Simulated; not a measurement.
Mean bond length (Å) of eight compounds of closed-shell metals: PBE-D3(BJ) beside PBE0-D3(BJ), computed with an electronic-structure code for isolated molecules in the bases named; differences from unrounded values. The eight are the first of their class met in an unordered collection, after screening for sound electronic states; none was chosen by its value. Each level has its own optimised geometry.

```csv
molecule,basis,PBE0-D3(BJ),PBE-D3(BJ),difference
"Ga(H)(F)(Et) (C2H6FGa), SMILES C[CH2][GaH][F]",def2-SVP,1.370,…,…
"Ga(OH)(OMe)(NH2) (CH₆GaNO₂), SMILES C[O][Ga]([NH2])[OH]",def2-SVP,1.306,1.321,0.015
"C2H6FGaO, SMILES C[CH2][Ga]([OH])[F]",def2-SVP,1.349,…,…
"CH₄AlClFN, SMILES C[NH][Al]([F])[Cl]",def2-SVP,1.409,1.420,0.011
"Be(Me)(Et) (C₃H₈Be), SMILES [CH3][Be][CH2]C",def2-SVP,1.249,1.257,0.007
"CH4S2Zn, SMILES C[S][Zn][SH]",def2-SVP,1.547,1.556,0.009
"Be(OH)(NMe2) (C2H7BeNO), SMILES C[N](C)[Be][OH]",def2-SVP,1.218,…,…
"C2H4AlNO2, SMILES C[O][AlH][N]=C=O",def2-SVP,1.345,1.356,0.012
```

Problem. What belongs in the gaps? (The exact figures need the calculation; the answer reports its results.)

Solution. 
- C2H6FGaO, SMILES C[CH2][Ga]([OH])[F], PBE-D3(BJ): 1.360
- C2H6FGaO, SMILES C[CH2][Ga]([OH])[F], difference: 0.012
- Be(OH)(NMe2) (C2H7BeNO), SMILES C[N](C)[Be][OH], PBE-D3(BJ): 1.228
- Be(OH)(NMe2) (C2H7BeNO), SMILES C[N](C)[Be][OH], difference: 0.009
- Ga(H)(F)(Et) (C2H6FGa), SMILES C[CH2][GaH][F], PBE-D3(BJ): 1.380
- Ga(H)(F)(Et) (C2H6FGa), SMILES C[CH2][GaH][F], difference: 0.010

PBE-D3(BJ) lies below PBE0-D3(BJ) in 0 and above it in 8 of the eight; the mean signed difference is 0.011 and the largest 0.015 Å.
